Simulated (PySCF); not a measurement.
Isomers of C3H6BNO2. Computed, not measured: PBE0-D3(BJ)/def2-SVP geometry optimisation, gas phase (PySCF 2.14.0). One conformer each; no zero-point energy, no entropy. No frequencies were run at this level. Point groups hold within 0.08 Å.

**Question.** Rank from lowest to highest electronic energy at this level (kcal/mol).
A. `[NH3+:1][BH2-:2][C:3]#[C:4][C:5](=[O:6])[OH:7]` with C4–C5–O7–H 180°
B. `[N:1]#[C:2][CH2:3][CH2:4][B:5]([OH:6])[OH:7]` with C2–C3–C4–B5 179°, C3–C4–B5–O6 0°, C4–B5–O6–H 180°, C4–B5–O7–H 0°
C. `[BH3-:1][N+:2]#[C:3][CH2:4][O:5][CH:6]=[O:7]` with C3–C4–O5–C6 91°, C4–O5–C6–O7 0°
D. `[CH3:1][O:2][B:3]([C:4]#[N:5])[O:6][CH3:7]` with C1–O2–B3–C4 2°, O2–B3–O6–C7 180°

**Answer.** B (0.0), D (22.4), A (78.8), C (96.2).

As drawn, the lowest has an O–H bond and a B–O bond, which the highest lacks; the highest has a B–N bond, which the lowest lacks.

```
               SMILES      E (Eh)  E rel (kcal/mol)  dipole (D)  point group      A, B, C (MHz)
           N#CCCB(O)O  -347.43806               0.0        4.60            –  8023, 1125, 999.1
           COB(C#N)OC  -347.40243              22.4        1.35            –   3501, 2137, 1350
[NH3+][BH2-]C#CC(=O)O  -347.31244              78.8        5.43            –  7466, 1043, 927.1
    [BH3-][N+]#CCOC=O  -347.28476              96.2        6.66           C1   6332, 1270, 1164
```

Run times: 4 timed runs behind this (PBE0-D3(BJ)/def2-SVP geometry optimisation; inputs of 13 atoms) took 35 to 89 s of wall time each, on one thread of Arm Neoverse V1 or Arm Neoverse V2. The hosts were shared with other jobs, which can slow a run.
